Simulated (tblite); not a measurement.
C₂H₅Se, charge -1, singlet, at a GFN2-xTB geometry (a state made from the parent by changing its charge); GFN1-xTB in tblite 0.6.0.

Input for tblite:
```
$ tblite run mol.xyz --method gfn1 --charge -1 --spin 0 --grad --json tblite.json --no-restart

# file mol.xyz
8

C     -2.04914420    -0.45445315     0.14806888
C     -0.64124593    -1.00220188     0.21913453
Se     0.71337818     0.37887409    -0.09588612
H     -2.23218711    -0.02019261    -0.83311408
H     -2.77920323    -1.24914349     0.32796763
H     -2.18435615     0.32680510     0.89383038
H     -0.48249987    -1.77457165    -0.53654602
H     -0.43427087    -1.42468630     1.20476971
```

### Question
Write the output that tblite gives for this input, abridged.

### Answer

```
xTB calculator
 | screened Coulomb repulsion
 | Coulomb electrostatics
 |  * isotropic Klopman-Ohno-Mataga-Nishimoto electrostatics
 |  * onsite third-order electrostatics
 | DFT-D3(BJ) dispersion correction

halogen bonding energy    0.0000000000000E+00 Eh
repulsion energy          1.0052449832244E-01 Eh
dispersion energy        -2.1348166308787E-03 Eh
number of electrons       2.0000000000000E+01 e
integral cutoff           2.0076194534669E+01 bohr

------------------------------------------------------------
  cycle        total energy    energy error   density error
------------------------------------------------------------
      1     -10.34351962769  -1.0441909E+01   5.4686199E-01
      2     -10.41953479728  -7.6015170E-02   3.2366932E-01
      3     -10.42214716200  -2.6123647E-03   1.1218415E-01
      4     -10.42222998238  -8.2820382E-05   1.1327128E-02
      5     -10.42234454759  -1.1456520E-04   2.3880073E-03
      6     -10.42234640757  -1.8599874E-06   2.3087523E-04
      7     -10.42234645920  -5.1628724E-08   4.6511607E-05
      8     -10.42234646001  -8.0828322E-10   1.6258322E-05
------------------------------------------------------------

electronic energy        -1.0520736141702E+01 Eh
total energy             -1.0422346460010E+01 Eh

Post processing:
 | Mayer-Wiberg bond orders

[Info] Tight-binding results written to 'tblite.txt'
[Info] JSON dump of results written to 'tblite.json'
```
